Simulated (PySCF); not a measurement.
These 2 structures share the formula C2H5GeN2P. The calculation used PBE0-D3(BJ)/def2-SVP geometry optimisation, gas phase (PySCF 2.14.0). Energies are electronic, without zero-point or thermal terms, for one conformer each. No frequencies were run at this level. Point groups hold within 0.08 Å.

Problem. Rank from lowest to highest electronic energy at this level (kcal/mol).
A. `[N:1]#[C:2]/[CH:3]=[N:4]\[GeH2:5][PH2:6]` with C3–N4–Ge5–P6 32°, N4–Ge5–P6–H -95° and 171°
B. `[GeH3][n]1cpcn1`

Solution. B (0.0), A (18.0).

As drawn, the lower has an aromatic ring and an N–N linkage, which the higher lacks; the higher has a C≡N group and a C=N bond, which the lower lacks.

| SMILES | E (Eh) | E rel (kcal/mol) | dipole (D) | point group | A, B, C (MHz) |
| --- | --- | --- | --- | --- | --- |
| [GeH3][n]1cpcn1 | -2605.95228 | 0.0 | 3.02 | Cs | 6993, 945.1, 841.6 |
| N#C/C=[N]\[GeH2][PH2] | -2605.92362 | 18.0 | 1.82 | C1 | 2377, 1617, 1019 |

Of two timed runs behind this (PBE0-D3(BJ)/def2-SVP geometry optimisation; inputs of 11 atoms), the shorter took 72 s of wall time and the longer 2.2 min, on one thread of Arm Neoverse N1 or Arm Neoverse V1. The hosts were shared, so the times are rough.
